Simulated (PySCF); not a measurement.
Estimate the missing entries of this data sheet.

Compound: C5H4NO3S (charge -1).
Atom-mapped SMILES: `[O:1]=[S:2](=[O:3])([O-:4])[c:5]1[cH:6][cH:7][cH:8][cH:9][n:10]1` (hydrogens: H11 on C6; H12 on C7; H13 on C8; H14 on C9)

Conformer (atom-mapped SMILES and torsion angles): `[O:1]=[S:2](=[O:3])([O-:4])[c:5]1[cH:6][cH:7][cH:8][cH:9][n:10]1`: O1–S2–C5–C6 -119°.

| property | level | value |
| --- | --- | --- |
| point group | PBE0-D3(BJ)/def2-SVP | Cs |
| rotational constants A, B, C | PBE0-D3(BJ)/def2-SVP | 2.743, 0.860, 0.751 GHz |
| HOMO energy | PBE0/def2-SVPD | -2.65 eV |
| LUMO energy | PBE0/def2-SVPD | 2.25 eV |
| lowest singlet excitation | TDDFT PBE0/def2-SVPD | ? |
| strongest line among the 10 lowest singlet transitions | TDDFT PBE0/def2-SVPD | ? |
| lowest triplet excitation (Tamm–Dancoff) | TDA PBE0/def2-SVPD | ? |
| static isotropic polarisability | PBE0/def2-SVPD | 100.9 au |
| vertical electron detachment energy | ΔSCF PBE0/def2-SVPD | 4.65 eV |
| electronic spatial extent ⟨r²⟩ about the centre of nuclear charge | PBE0/def2-SVPD | 1547 bohr² |
| 13C chemical shifts (computed TMS as zero) by class | GIAO PBE0/pcSseg-1 | 181.6 (C5), 152.1 (C9), 137.2 (C7), 125.9 (C6), 121.9 (C8) ppm |
| 1H chemical shifts (computed TMS as zero) by class | GIAO PBE0/pcSseg-1 | 8.34 (H14), 8.33 (H11), 7.21 (H12), 6.41 (H13) ppm |
| isotropic shieldings of nuclei other than C and H, by class | GIAO PBE0/pcSseg-1 | ? |

Electronic properties: PySCF, gas phase, density fitting. Isolated species at its PBE0-D3(BJ)/def2-SVP geometry, gas phase. NMR classes are plain means over equivalent atoms (diastereotopic ones count apart unless rotation or inversion swaps them), as if these changed places fast; in this geometry the members of some classes differ. No diffuse functions stand in pcSseg-1, which bears on an anion's orbital energies.

Q: Give the strongest line among the 10 lowest singlet transitions.

A: S7 at 5.35 eV (232 nm, f = 0.089).

Q: The lowest triplet excitation (Tamm–Dancoff)?

A: 3.74 eV.

Q: The lowest singlet excitation?

A: 3.94 eV (315 nm, f = 0.001).

Q: The isotropic shieldings of nuclei other than C and H, by class?

A: -94 (N10), 100 (O1/O3/O4), 181 (S2) ppm.

The largest Löwdin shares of the HOMO are 0.33 on O4, 0.33 on O3 and 0.33 on O1. The principal polarisabilities are 70.5, 100.8 and 131.5 au; their mean is the isotropic value. The rotational constants make it an asymmetric top with κ = (2B − A − C)/(A − C) = -0.89, nearer the prolate limit (−1). The vertical singlet–triplet gap S1 − T1 is 0.20 eV (TDDFT singlet less Tamm–Dancoff triplet; S1: HOMO→LUMO, weight 0.97; T1: HOMO−1→LUMO, weight 0.81). With B = h/(8π²I), that is 505.379 GHz u Å² over I, the principal moments of inertia are 184.3, 587.6 and 672.8 u Å² (most abundant isotopes).

For the NMR shielding job (PBE0/pcSseg-1), hardware: Arm Neoverse V2, one thread, shared host. Cost: 29 s of wall time.
